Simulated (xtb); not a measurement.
xtb input:

```bash
xtb mol.xyz --gfn 1 --opt tight --chrg 1 --uhf 0
```
mol.xyz:
```
5

O      1.26266590    -0.56782754     0.24651039
S     -0.15905165    -0.06174957     0.42039352
F     -0.92039015    -0.69724690    -0.75349422
F     -0.11117853     1.36670338    -0.14417350
H      1.72761739    -0.49449504    -0.61936988
```

### Question
What final total energy does it print?

### Answer
-18.57806 Eh (GFN1-xTB).
